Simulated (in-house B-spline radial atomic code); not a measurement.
Inner levels of polonium as electrons are removed. A shift is the extra binding of the orbital against the neutral atom ([Xe] 4f14 5d10 6s2 6p1/2(2) 6p3/2(2)). The density at the nucleus is averaged over the nuclear charge. Computed with a B-spline radial code for spherical atoms: Dirac-Hartree-Fock, jj configuration that fills j = l - 1/2 first, finite nuclei.

A number in brackets counts the electrons of a j subshell.

| ion | configuration | shift of 4s1/2 (eV) | shift of 3s1/2 (eV) | shift of 2s1/2 (eV) | radius of 4s1/2 (bohr) | radius of 3s1/2 (bohr) | radius of 2s1/2 (bohr) | Σ<r²> (bohr²) |
| --- | --- | --- | --- | --- | --- | --- | --- | --- |
| Po32+ | [Kr] 4d10 4f5/2(6) | 1038.27 | 1121.96 | 1133.98 | 0.35721 | 0.16739 | 0.064645 | 4.4114 |
| Po33+ | [Kr] 4d10 4f5/2(5) | 1098.62 | 1193.16 | 1204.98 | 0.35571 | 0.16732 | 0.064647 | 4.2022 |
| Po34+ | [Kr] 4d10 4f5/2(4) | ? | ? | ? | ? | ? | ? | ? |
| Po35+ | [Kr] 4d10 4f5/2(3) | 1221.88 | 1339.72 | 1351.48 | 0.35265 | 0.16718 | 0.064653 | 3.8087 |
| Po36+ | [Kr] 4d10 4f5/2(2) | ? | ? | ? | ? | ? | ? | ? |
| Po37+ | [Kr] 4d10 4f5/2(1) | ? | ? | ? | ? | ? | ? | ? |
| Po38+ | [Kr] 4d10 | 1412.99 | 1569.76 | 1582.41 | 0.34797 | 0.16692 | 0.064662 | 3.2738 |
| Po39+ | [Kr] 4d3/2(4) 4d5/2(5) | 1474.3 | 1644.94 | 1664.54 | 0.34662 | 0.1668 | 0.064655 | 3.088 |
| Po40+ | [Kr] 4d3/2(4) 4d5/2(4) | 1536.17 | 1721.01 | 1747.81 | 0.34526 | 0.16667 | 0.064648 | 2.9067 |
| Po41+ | [Kr] 4d3/2(4) 4d5/2(3) | 1598.6 | 1797.96 | 1832.21 | 0.34391 | 0.16654 | 0.064641 | 2.7299 |
| Po42+ | [Kr] 4d3/2(4) 4d5/2(2) | 1661.57 | 1875.78 | 1917.72 | 0.34257 | 0.16641 | 0.064634 | 2.5574 |
| Po43+ | [Kr] 4d3/2(4) 4d5/2(1) | 1725.1 | 1954.47 | 2004.37 | 0.34123 | 0.16627 | 0.064626 | 2.3891 |
| Po44+ | [Kr] 4d3/2(4) | 1789.18 | 2034.03 | 2092.13 | 0.33989 | 0.16613 | 0.064618 | 2.2248 |
| Po45+ | [Kr] 4d3/2(3) | 1854.44 | 2115.66 | 2182.91 | 0.33852 | 0.16597 | 0.064609 | 2.0691 |
| Po46+ | [Kr] 4d3/2(2) | 1920.24 | 2198.16 | 2274.84 | 0.33716 | 0.16581 | 0.064599 | 1.9171 |

(1) Fill in the row of Po34+.

(2) Fill in the row of Po36+.

(3) Fill in the row of Po37+.

Results:

(1) shift of 4s1/2 (eV): 1159.83; shift of 3s1/2 (eV): 1265.75; shift of 2s1/2 (eV): 1277.48; radius of 4s1/2 (bohr): 0.35419; radius of 3s1/2 (bohr): 0.16725; radius of 2s1/2 (bohr): 0.06465; Σ<r²> (bohr²): 4.0015.

(2) shift of 4s1/2 (eV): 1284.77; shift of 3s1/2 (eV): 1415.05; shift of 2s1/2 (eV): 1426.97; radius of 4s1/2 (bohr): 0.3511; radius of 3s1/2 (bohr): 0.1671; radius of 2s1/2 (bohr): 0.064656; Σ<r²> (bohr²): 3.6235.

(3) shift of 4s1/2 (eV): 1348.48; shift of 3s1/2 (eV): 1491.73; shift of 2s1/2 (eV): 1503.95; radius of 4s1/2 (bohr): 0.34954; radius of 3s1/2 (bohr): 0.16701; radius of 2s1/2 (bohr): 0.064659; Σ<r²> (bohr²): 3.4453.

Time and hardware: 16 timed runs behind this took 0.35 to 1.6 s of wall time each (median 0.58 s), on one thread (processor not recorded).
